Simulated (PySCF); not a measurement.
Simulated C 1s region for `COC(=O)c1ccco1`, binding energy against the vacuum level.

Every computed line was given a Gaussian of 0.7 eV full width at half maximum and an area set by the number of equivalent atoms; the highest printed point is 100. Method used: PySCF 2.14.0, delta-SCF UKS SCAN, pcX-2 on the ionised atom, pcseg-1 elsewhere, spin-free X2C.

binding energy (eV), intensity and a bar:
```
    289.8          0 
    289.9          1 
    290.0          3 #
    290.1          7 ##
    290.2         13 ####
    290.3         25 #######
    290.4         40 ############
    290.5         58 #################
    290.6         76 #######################
    290.7         88 ##########################
    290.8         91 ###########################
    290.9         84 #########################
    291.0         70 #####################
    291.1         53 ################
    291.2         37 ###########
    291.3         27 ########
    291.4         24 #######
    291.5         30 #########
    291.6         42 #############
    291.7         60 ##################
    291.8         78 #######################
    291.9         92 ############################
    292.0        100 ##############################
    292.1        100 ##############################
    292.2         94 ############################
    292.3         85 ##########################
    292.4         76 #######################
    292.5         66 ####################
    292.6         55 ################
    292.7         44 #############
    292.8         32 ##########
    292.9         22 #######
    293.0         13 ####
    293.1          7 ##
    293.2          4 #
    293.3          2 
    293.4          1 
    293.5          1 
    293.6          3 #
    293.7          6 ##
    293.8         10 ###
    293.9         17 #####
    294.0         26 ########
    294.1         35 ###########
    294.2         43 #############
    294.3         46 ##############
    294.4         44 #############
    294.5         37 ###########
    294.6         28 #########
    294.7         19 ######
    294.8         12 ####
    294.9          6 ##
    295.0          3 #
    295.1          1 
    295.2          1 
    295.3          0
```

Task: Count the maxima, the lines and the sites behind this envelope.

Result: The curve has 3 maxima (at 290.8, 292.0 and 294.3 eV). Under it lie 6 lines from 6 inequivalent carbon sites. At this width some lines have no maximum of their own.

Task: Decompose the envelope and assign each component. Numbering: `[CH3:1][O:2][C:3](=[O:4])[c:5]1[cH:6][cH:7][cH:8][o:9]1`.

Result: 
```tsv
position (eV)	relative area	line	atoms	environment
290.77	1	C 1s	C6	aromatic CH carbon
290.80	1	C 1s	C7	aromatic CH carbon
291.95	1	C 1s	C8	aromatic CH next to a ring oxygen
292.01	1	C 1s	C5	substituted aromatic carbon
292.53	1	C 1s	C1	methoxy carbon
294.31	1	C 1s	C3	ester carbonyl carbon
```

Lowest listed C 1s: C6, bonded to 2 C (aromatic in the SMILES) and H. Highest, 3.54 eV above it: C3, bonded to O (double bond), O and C. The values 290.77 and 290.80 eV lie too close for their order to be trusted.

Shake-up satellites, vibrational structure and lifetime widths aren't simulated. One conformer (not necessarily the lowest) at the PBE0-D3(BJ)/def2-SVP geometry, without solvent, vibrations or thermal averaging.

The values belong to the conformer `[CH3:1][O:2][C:3](=[O:4])[c:5]1[cH:6][cH:7][cH:8][o:9]1`: C1–O2–C3–O4 -1°, O2–C3–C5–C6 -179°.

The PySCF run behind this (15 atoms in its input) needed 98 s (wall time) on one thread (processor not recorded).
